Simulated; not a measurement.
Single points on C64H62⁻, a nanocrystal cut from hexagonal diamond.

```yaml
crystal:
  periodic: [false, false, false]
  atoms:
    - {symbol: C, position_ang: [-1.899024, -2.527943, -1.851486]}
    - {symbol: C, position_ang: [-3.154687, -1.822821, -2.378603]}
    - {symbol: C, position_ang: [-1.904252, -2.525570, -0.291652]}
    - {symbol: C, position_ang: [-3.140073, -1.814773, 0.280769]}
    - {symbol: C, position_ang: [-1.910832, -2.543661, 2.374927]}
    - {symbol: C, position_ang: [-3.149404, -1.820446, 1.842499]}
    - {symbol: C, position_ang: [-3.138678, -0.382947, -1.851139]}
    - {symbol: C, position_ang: [-3.139046, -0.388985, -0.291310]}
    - {symbol: C, position_ang: [-3.157644, -0.386350, 2.375263]}
    - {symbol: C, position_ang: [0.638077, -4.011769, 0.240333]}
    - {symbol: C, position_ang: [0.708021, -4.025363, 1.781536]}
    - {symbol: C, position_ang: [-0.630460, -1.817225, -3.943317]}
    - {symbol: C, position_ang: [0.633211, -2.521630, -1.837457]}
    - {symbol: C, position_ang: [-0.627111, -1.823564, -2.386750]}
    - {symbol: C, position_ang: [0.631130, -2.558929, -0.273460]}
    - {symbol: C, position_ang: [-0.636898, -1.830349, 0.261194]}
    - {symbol: C, position_ang: [0.635254, -2.587469, 2.319253]}
    - {symbol: C, position_ang: [-0.641299, -1.846932, 1.851345]}
    - {symbol: C, position_ang: [-0.655097, -0.377919, -4.467922]}
    - {symbol: C, position_ang: [-1.889840, 0.361843, -3.942997]}
    - {symbol: C, position_ang: [-0.624583, -0.360696, -1.851106]}
    - {symbol: C, position_ang: [-1.893451, 0.367557, -2.386421]}
    - {symbol: C, position_ang: [-0.630351, -0.364282, -0.265079]}
    - {symbol: C, position_ang: [-1.903864, 0.361899, 0.261529]}
    - {symbol: C, position_ang: [-0.638500, -0.369371, 2.389004]}
    - {symbol: C, position_ang: [-1.920229, 0.365970, 1.851690]}
    - {symbol: C, position_ang: [-0.592558, -0.343041, 3.953040]}
    - {symbol: C, position_ang: [-1.869014, 1.807925, -1.836791]}
    - {symbol: C, position_ang: [-1.902166, 1.824421, -0.272795]}
    - {symbol: C, position_ang: [-3.157483, 2.555635, 0.241298]}
    - {symbol: C, position_ang: [-1.924543, 1.841670, 2.319919]}
    - {symbol: C, position_ang: [-3.134197, 2.622638, 1.782529]}
    - {symbol: C, position_ang: [3.134182, -2.622668, -1.782522]}
    - {symbol: C, position_ang: [1.924546, -1.841686, -2.319941]}
    - {symbol: C, position_ang: [3.157481, -2.555666, -0.241300]}
    - {symbol: C, position_ang: [1.902175, -1.824410, 0.272781]}
    - {symbol: C, position_ang: [1.869004, -1.807909, 1.836791]}
    - {symbol: C, position_ang: [0.592551, 0.342999, -3.953012]}
    - {symbol: C, position_ang: [1.920229, -0.365992, -1.851700]}
    - {symbol: C, position_ang: [0.638481, 0.369353, -2.388996]}
    - {symbol: C, position_ang: [1.903864, -0.361878, -0.261535]}
    - {symbol: C, position_ang: [0.630347, 0.364272, 0.265074]}
    - {symbol: C, position_ang: [1.893431, -0.367529, 2.386417]}
    - {symbol: C, position_ang: [0.624558, 0.360709, 1.851102]}
    - {symbol: C, position_ang: [1.889828, -0.361822, 3.942971]}
    - {symbol: C, position_ang: [0.655058, 0.377910, 4.467933]}
    - {symbol: C, position_ang: [0.641284, 1.846924, -1.851361]}
    - {symbol: C, position_ang: [-0.635269, 2.587486, -2.319252]}
    - {symbol: C, position_ang: [0.636899, 1.830345, -0.261207]}
    - {symbol: C, position_ang: [-0.631120, 2.558918, 0.273454]}
    - {symbol: C, position_ang: [0.627117, 1.823575, 2.386757]}
    - {symbol: C, position_ang: [-0.633225, 2.521606, 1.837443]}
    - {symbol: C, position_ang: [0.630546, 1.817222, 3.943304]}
    - {symbol: C, position_ang: [-0.708040, 4.025373, -1.781518]}
    - {symbol: C, position_ang: [-0.638064, 4.011767, -0.240307]}
    - {symbol: C, position_ang: [3.157662, 0.386340, -2.375252]}
    - {symbol: C, position_ang: [3.139031, 0.389022, 0.291316]}
    - {symbol: C, position_ang: [3.138671, 0.382987, 1.851148]}
    - {symbol: C, position_ang: [3.149389, 1.820430, -1.842526]}
    - {symbol: C, position_ang: [1.910833, 2.543638, -2.374961]}
    - {symbol: C, position_ang: [3.140066, 1.814792, -0.280782]}
    - {symbol: C, position_ang: [1.904239, 2.525581, 0.291615]}
    - {symbol: C, position_ang: [3.154661, 1.822872, 2.378616]}
    - {symbol: C, position_ang: [1.898994, 2.527976, 1.851462]}
    - {symbol: H, position_ang: [-1.874819, -3.577816, -2.217689]}
    - {symbol: H, position_ang: [-4.071168, -2.352594, -2.053770]}
    - {symbol: H, position_ang: [-3.189451, -1.842700, -3.483390]}
    - {symbol: H, position_ang: [-1.919214, -3.575425, 0.051194]}
    - {symbol: H, position_ang: [-4.050916, -2.341146, -0.063196]}
    - {symbol: H, position_ang: [-1.928132, -3.609862, 2.079977]}
    - {symbol: H, position_ang: [-1.914589, -2.544275, 3.484200]}
    - {symbol: H, position_ang: [-4.060006, -2.346767, 2.196520]}
    - {symbol: H, position_ang: [-4.036316, 0.162295, -2.217090]}
    - {symbol: H, position_ang: [-4.056127, 0.122195, 0.051659]}
    - {symbol: H, position_ang: [-4.090177, 0.130956, 2.080493]}
    - {symbol: H, position_ang: [-3.159873, -0.389540, 3.484537]}
    - {symbol: H, position_ang: [-0.265364, -4.535667, -0.129750]}
    - {symbol: H, position_ang: [1.490128, -4.559595, -0.208752]}
    - {symbol: H, position_ang: [-0.099917, -4.647316, 2.215909]}
    - {symbol: H, position_ang: [1.661312, -4.476003, 2.130119]}
    - {symbol: H, position_ang: [-1.496922, -2.386630, -4.336764]}
    - {symbol: H, position_ang: [0.266367, -2.337536, -4.337252]}
    - {symbol: H, position_ang: [0.626310, -3.567221, -2.221639]}
    - {symbol: H, position_ang: [0.635294, -2.639829, 3.426361]}
    - {symbol: H, position_ang: [-0.654631, -0.377486, -5.578697]}
    - {symbol: H, position_ang: [-2.815796, -0.104602, -4.336467]}
    - {symbol: H, position_ang: [-1.893073, 1.398778, -4.336661]}
    - {symbol: H, position_ang: [-0.611448, -1.369971, 4.367928]}
    - {symbol: H, position_ang: [-1.491742, 0.153120, 4.368199]}
    - {symbol: H, position_ang: [-2.778500, 2.324042, -2.220679]}
    - {symbol: H, position_ang: [-4.062543, 2.034547, -0.128806]}
    - {symbol: H, position_ang: [-3.206784, 3.567483, -0.207603]}
    - {symbol: H, position_ang: [-1.969749, 1.867655, 3.427026]}
    - {symbol: H, position_ang: [-4.076321, 2.232929, 2.217020]}
    - {symbol: H, position_ang: [-3.048797, 3.673569, 2.131283]}
    - {symbol: H, position_ang: [3.048739, -3.673596, -2.131261]}
    - {symbol: H, position_ang: [4.076357, -2.232987, -2.216934]}
    - {symbol: H, position_ang: [1.969759, -1.867642, -3.427043]}
    - {symbol: H, position_ang: [3.206736, -3.567542, 0.207539]}
    - {symbol: H, position_ang: [4.062547, -2.034654, 0.128902]}
    - {symbol: H, position_ang: [2.778491, -2.323968, 2.220760]}
    - {symbol: H, position_ang: [1.491646, -0.153368, -4.368105]}
    - {symbol: H, position_ang: [0.611603, 1.369916, -4.367940]}
    - {symbol: H, position_ang: [1.893228, -1.398759, 4.336611]}
    - {symbol: H, position_ang: [2.815707, 0.104781, 4.336420]}
    - {symbol: H, position_ang: [0.654650, 0.377500, 5.578702]}
    - {symbol: H, position_ang: [-0.635319, 2.639871, -3.426349]}
    - {symbol: H, position_ang: [-0.626367, 3.567184, 2.221622]}
    - {symbol: H, position_ang: [-0.266113, 2.337805, 4.337260]}
    - {symbol: H, position_ang: [1.497205, 2.386337, 4.336716]}
    - {symbol: H, position_ang: [-1.661371, 4.476003, -2.130035]}
    - {symbol: H, position_ang: [0.099837, 4.647316, -2.216007]}
    - {symbol: H, position_ang: [-1.490187, 4.559479, 0.208782]}
    - {symbol: H, position_ang: [0.265288, 4.535776, 0.129866]}
    - {symbol: H, position_ang: [3.160033, 0.389460, -3.484526]}
    - {symbol: H, position_ang: [4.090179, -0.130916, -2.080365]}
    - {symbol: H, position_ang: [4.056099, -0.122107, -0.051748]}
    - {symbol: H, position_ang: [4.036292, -0.162248, 2.217109]}
    - {symbol: H, position_ang: [4.059975, 2.346778, -2.196578]}
    - {symbol: H, position_ang: [1.914572, 2.544286, -3.484227]}
    - {symbol: H, position_ang: [1.928227, 3.609807, -2.079904]}
    - {symbol: H, position_ang: [4.050936, 2.341141, 0.063161]}
    - {symbol: H, position_ang: [1.919157, 3.575428, -0.051246]}
    - {symbol: H, position_ang: [3.189397, 1.842765, 3.483395]}
    - {symbol: H, position_ang: [4.071153, 2.352607, 2.053770]}
    - {symbol: H, position_ang: [1.874721, 3.577871, 2.217615]}
basis:
  gaussian: {orbitals: def2-SVP, fitting: {mean_field: def2-universal-jkfit}}
total_charge: -1
magnetization: {spin_polarized: true, initial_magnetization: 1}
hamiltonian: {xc: pbe0, dispersion: d4}
scf: {omitted_lower_state_checks: [starts]}
output: {orbitals: {seedname: orbitals}}
```

The file start.molden holds the orbitals of an earlier run on this structure, at another level or in another basis.

```sh
$ dft run in.yaml --threads 11 --pin off --events-out ev --progress --plain --max-ram 110592MiB --backend cuda --devices 0, --max-vram 75GiB
```

It prints (some lines left out):

```
Functional definition: PBE0
5916 factors; integrals over basis functions are off by at most 1.7e-1 eV
mean field evaluation 1: about -67219.5272 eV, gradient 8.8e1 eV
mean field evaluation 2: about -67192.8146 eV, gradient 1.2e2 eV
mean field evaluation 4: about -67258.9763 eV, gradient 1.2e1 eV
mean field evaluation 8: about -67259.5196 eV, gradient 1.0e0 eV
mean field evaluation 16: about -67259.5248 eV, gradient 1.7e-3 eV
mean field -67259.52479871 eV, -2471.7419462093 hartree, gradient 8.2e-6 eV, S^2 0.750345; 0 other end points of the search recorded, 0 dependent functions left out
reference -67259.52486937 eV, -2471.7419488061 hartree; 224, 223 occupied and 982, 983 virtual orbitals, 5916 factors
Total energy: -67267.68778944 eV, -2472.0419305856 hartree
Checks for a lower state left out: starts
```

Hardware: 11 threads of AMD EPYC 7R13 on a shared host and a whole NVIDIA H100 80GB HBM3. Wall time 23 s, peak host memory 2.4 GiB.

As the first input, with `gaussian: {orbitals: def2-SVP, fitting: {mean_field: def2-universal-jkfit}, initial_orbitals: start.molden}`, `hamiltonian: {xc: {name: BLYP}, dispersion: d4}` (abridged; 12 s):

```
Functional definition: BLYP
mean field -67293.12181714 eV, -2472.9766138637 hartree, gradient 3.6e-5 eV, S^2 0.750099
Total energy: -67311.84716959 eV, -2473.6647578736 hartree
Checks for a lower state left out: starts
```

The first input with `gaussian: {orbitals: def2-SVP, fitting: {mean_field: def2-universal-jkfit}, initial_orbitals: start.molden}`, `hamiltonian: {xc: pbe, dispersion: d4}` (abridged; 12 s):

```
Functional definition: PBE
mean field -67247.96745822 eV, -2471.3172217803 hartree, gradient 1.8e-5 eV, S^2 0.750206
Total energy: -67257.13388466 eV, -2471.6540817384 hartree
Checks for a lower state left out: starts
```

Geometry: PBE-D4/def2-SVP, that of the neutral singlet.

Single mean-field runs in def2-SVP are fitted with def2-universal-jkfit. At PBE0-D4/def2-SVP, BLYP-D4/def2-SVP, PBE-D4/def2-SVP the highest occupied level of the charge -1 doublet lies above zero (up to 2.97 eV). By energy differences it is unbound by 1.98 eV (vertical, to the charge 0 singlet, at PBE0-D4/def2-SVP) and held by the finite basis. At BLYP-D4/def2-SVP, PBE-D4/def2-SVP the gap within one spin of the charge -1 doublet nearly closes, so an electron or hole may be smeared out by delocalisation error.
